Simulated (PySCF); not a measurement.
## Ionisation energy of Pu⁷⁷⁺ by level of theory

Pu⁷⁷⁺ [Ne] 3s2 3p5 [3p1/2^2 3p3/2^3, M_J = 3/2] → Pu⁷⁸⁺ [Ne] 3s2 3p4 [3p1/2^2 3p3/2^2, M_J = 2], as a difference of total energies. Computed with PySCF 2.14 in an even-tempered Gaussian basis (17 s from 31 bohr⁻², ratio 2.4; 15 p from 40 bohr⁻², ratio 2.4; 4 d from 140 bohr⁻², ratio 2.6; 4 f from 210 bohr⁻², ratio 2.6), with the two-component X2C-1e Hamiltonian. Correlated levels: 1s2 frozen; the 50 highest virtual spinors dropped. "Screened" scales the spin-orbit matrix elements by Boettger's factors to mimic the two-electron term; Breit and QED terms are absent.

| method | ionisation energy (eV) |
| --- | --- |
| GHF (spin-free) | 10700.3 |
| GMP2 (spin-free) | 10701.7 |
| GHF (screened spin-orbit) | 10397.5 |
| GMP2 (screened spin-orbit) | 10398.7 |

Breit and QED terms and the two-electron picture change are absent.

The spin-free rows relax to the high-spin LS determinant and lack the spin-orbit shift.

The labels give the starting determinants; with spin-orbit coupling the two ends relaxed to ⟨J²⟩ = 3.75, ⟨L²⟩ = 2.14, ⟨S²⟩ = 0.89 and ⟨J²⟩ = 6.00, ⟨L²⟩ = 3.41, ⟨S²⟩ = 1.46.

For comparison: 10390 ± 120 eV (theoretical estimate listed by NIST; NIST Atomic Spectra Database, ionization energies).
